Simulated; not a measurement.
Reactions of CH₇ClO₂Si₂, SMILES `O[SiH2]C[SiH](O)Cl`.

Calculated with an electronic-structure code (gas phase, PBE0-D4/def2-TZVP geometries, no zero-point term in ΔE). CBS: MP2 limit from def2 TZ/QZ plus the TZ coupled-cluster correction, frozen cores. This one scheme is used for every species, atoms too. DFT in def2-TZVPP. B3LYP here is the variant with VWN-RPA as its local correlation; programs differ in this. No spin–orbit coupling; open shells (•) take unrestricted orbitals. Spin–orbit coupling would lower the free atoms: a little for C, Cl, O, Si. For Ge outer-core shells are correlated without core-valence functions, so the limit isn't a true one: a few kJ/mol of doubt a bond, and 10 to 20 or more in all where bonds break to atoms. Scalar relativity is left out up to krypton. Each species was taken in one conformer, which may not be the lowest.

```tsv
reaction	HF/CBS(def2) (eV)	CCSD/CBS(def2) (eV)	PBE0-D4 (eV)	B3LYP-D4 (eV)	CCSD(T)/CBS(def2) (eV)
`O[SiH2]C[SiH](O)Cl` → `C[SiH2]O` + `O[Si]Cl`	1.53	1.71	1.79	1.59	1.73
`O[SiH2]C[SiH](O)Cl` + `[SH][GeH2][Cl]` → `O[SiH](Cl)[S][GeH2][Cl]` + `C[SiH2]O`	-0.42	-0.42	-0.43	-0.42	-0.43
`O[SiH2]C[SiH](O)Cl` + `[SiH3]P` → `O[SiH2][SiH2]P` + `C[SiH](O)Cl`	0.27	0.29	0.21	0.26	0.29
`O[SiH2]C[SiH](O)Cl` + `[NH2][GeH2][OH]` → `[OH][GeH2][NH][SiH](O)Cl` + `C[SiH2]O`	-0.80	-0.70	-0.64	-0.70	-0.69
`O[SiH2]C[SiH](O)Cl` + H₂O → `O[SiH2]C[SiH](O)O` + HCl	-0.03	0.07	0.12	0.05	0.08
`O[SiH2]C[SiH](O)Cl` + `O[SiH](O)O` → `O[SiH2]O[SiH](O)O` + `C[SiH](O)Cl`	-1.39	-1.14	-1.01	-1.13	-1.11
`O[SiH2]C[SiH](O)Cl` → C• + Cl• + 7 H• + 2 O• + 2 Si•	36.56	49.08	49.14	49.26	49.76
`O[SiH2]C[SiH](O)Cl` + `N[SiH](O)F` → `O[SiH2]N[SiH](O)F` + `C[SiH](O)Cl`	-0.71	-0.54	-0.45	-0.51	-0.51
`O[SiH2]C[SiH](O)Cl` + `N[Si](O)(F)F` → `O[SiH2]N[Si](O)(F)F` + `C[SiH](O)Cl`	-0.69	-0.54	-0.47	-0.54	-0.51
`O[SiH2]C[SiH](O)Cl` → `C[SiH](O)Cl` + `O[SiH]`	1.96	2.14	2.27	2.10	2.18
```

Largest T1 diagnostic: 0.016, for `O[SiH]`.

Wall-clock times of runs on species here (2 to 14 atoms): PBE0-D4/def2-TZVPP single point (20 runs), 0.2 to 16 s each on 2 to 4 threads, plus one NVIDIA H100 GPU for 7 of the runs; PBE0-D4/def2-TZVP vibrational analysis (12 runs), 0.8 s to 2.5 min each on 2 to 4 threads. They ran on various AMD EPYC and Arm Neoverse processors (where recorded). Some hosts and some GPUs were shared, so the times are rough. The program was a development build.
